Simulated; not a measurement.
A run on `COC(F)C(F)F` with other settings.

```yaml
crystal:
  periodic: [false, false, false]
  atoms:
    - {symbol: C, position_ang: [-1.244177, -0.758268, 1.220927]}
    - {symbol: O, position_ang: [-0.089656, -0.034217, 0.837296]}
    - {symbol: C, position_ang: [0.074334, 0.079509, -0.508488]}
    - {symbol: F, position_ang: [-0.892590, 0.879633, -1.067459]}
    - {symbol: C, position_ang: [1.440787, 0.701475, -0.759185]}
    - {symbol: F, position_ang: [1.693649, 0.685733, -2.087586]}
    - {symbol: F, position_ang: [1.463897, 1.979253, -0.341520]}
    - {symbol: H, position_ang: [-1.248849, -1.753040, 0.759558]}
    - {symbol: H, position_ang: [-1.203165, -0.862636, 2.303359]}
    - {symbol: H, position_ang: [-2.154470, -0.223782, 0.939948]}
    - {symbol: H, position_ang: [0.010542, -0.891905, -1.022401]}
    - {symbol: H, position_ang: [2.226696, 0.143045, -0.240549]}
basis:
  gaussian: {orbitals: def2-SVPD}
hamiltonian: {xc: {name: r2SCANh}}
scf: {lower_state_search: full}
output: {forces: true}
```

```sh
$ dft run in.yaml --threads 8 --pin off --events-out ev --progress --plain --max-ram 18278MiB
```

Shortened log:

```
Functional definition: r2SCANh
1567 factors; their error is unknown
mean field evaluation 1: about -13369.1366 eV, gradient 4.9e1 eV
mean field evaluation 2: about -13366.3859 eV, gradient 6.3e1 eV
mean field evaluation 4: about -13373.4290 eV, gradient 2.4e0 eV
mean field evaluation 8: about -13373.4475 eV, gradient 5.2e-2 eV
mean field evaluation 16: about -13373.3984 eV, gradient 2.2e-4 eV
mean field -13373.39841065 eV, -491.4633267765 hartree, gradient 4.2e-5 eV, S^2 0.000000; 0 other end points of the search recorded, 0 dependent functions left out
reference -13373.39842467 eV, -491.4633272915 hartree; 29, 29 occupied and 163, 163 virtual orbitals, 1567 factors
Total energy: -13373.39842467 eV, -491.4633272915 hartree
Atom 0 at    -1.244177    -0.758268     1.220927 Å, force     0.047277     0.016237     0.045176 eV/Å
Atom 1 at    -0.089656    -0.034217     0.837296 Å, force     0.021492     0.030629    -0.029302 eV/Å
Atom 2 at     0.074334     0.079509    -0.508488 Å, force     0.158981     0.033463     0.127730 eV/Å
Atom 3 at    -0.892590     0.879633    -1.067459 Å, force    -0.106438     0.112612    -0.065752 eV/Å
Atom 4 at     1.440787     0.701475    -0.759185 Å, force    -0.058579    -0.020465     0.004195 eV/Å
Atom 5 at     1.693649     0.685733    -2.087586 Å, force    -0.005612     0.006686    -0.156829 eV/Å
Atom 6 at     1.463897     1.979253    -0.341520 Å, force    -0.043079     0.117874     0.047119 eV/Å
Atom 7 at    -1.248849    -1.753040     0.759558 Å, force     0.019878    -0.144075    -0.082041 eV/Å
Atom 8 at    -1.203165    -0.862636     2.303359 Å, force    -0.002583    -0.016900     0.174756 eV/Å
Atom 9 at    -2.154470    -0.223782     0.939948 Å, force    -0.141674     0.113649    -0.059016 eV/Å
Atom 10 at     0.010542    -0.891905    -1.022401 Å, force    -0.018229    -0.159357    -0.096189 eV/Å
Atom 11 at     2.226696     0.143045    -0.240549 Å, force     0.128567    -0.090352     0.090154 eV/Å
Dipole moment:    -0.111116    -0.656752     0.310950 e Å
```

It took 3.4 s on 8 threads of an Arm Neoverse V2 on a shared host, with 0.6 GiB of host memory at the peak.
